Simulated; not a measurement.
Neutral calcium, configuration [Ar] 4s2. Calculated with a radial shooting solver on a logarithmic mesh with Libxc functionals: scalar-relativistic Kohn-Sham, exchange-only PBE, spin-polarised, spherical densities, point nucleus.

X-ray form factor f0, the Fourier transform of the density (f0(0) = 20):

sin(theta)/lambda (1/angstrom),f0 (electrons)
0.05,19.108
0.1,17.363
0.15,15.735
0.2,14.295
0.25,12.950
0.3,11.702
0.4,9.661
0.5,8.284
0.6,7.391
0.8,6.215
1,5.196
1.25,4.000
1.5,3.037
2,1.913

The calculation behind this took 0.08 s on one thread (processor not recorded).
